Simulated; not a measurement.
The same ligand exchange along the group F, Cl, Br.

Program: an electronic-structure code. Geometries: PBE0-D4/def2-TZVP. ΔE: electronic, gas phase. CBS: MP2 limit from def2 TZ/QZ plus the TZ coupled-cluster correction, frozen cores. This one scheme is used for every species. For Br, Mg outer-core shells are correlated without core-valence functions, which leaves a few kJ/mol of doubt a bond. Scalar relativity is left out up to krypton. One conformer a species, not always the lowest.

**Question.** Order these by ΔE at CCSD(T)/CBS, lowest first. (An estimate is asked.)
A. `[OH][Mg][Cl]` + CH₃OH → `C[O][Mg][OH]` + HCl
B. `[OH][Mg][Br]` + CH₃OH → `C[O][Mg][OH]` + HBr
C. `[OH][Mg][F]` + CH₃OH → `C[O][Mg][OH]` + H–F

**Answer.** C (+0.61 eV), A (+0.86 eV), B (+0.96 eV).

Largest T1 diagnostic: 0.011, for `[OH][Mg][F]`.

Wall-clock times of runs on species here: PBE0-D4/def2-TZVP vibrational analysis (8 runs), 1.2 to 79 s each. They ran on 2 to 4 threads of AMD EPYC 7R13 or Arm Neoverse V1 (where recorded). Some shared hosts; development build.
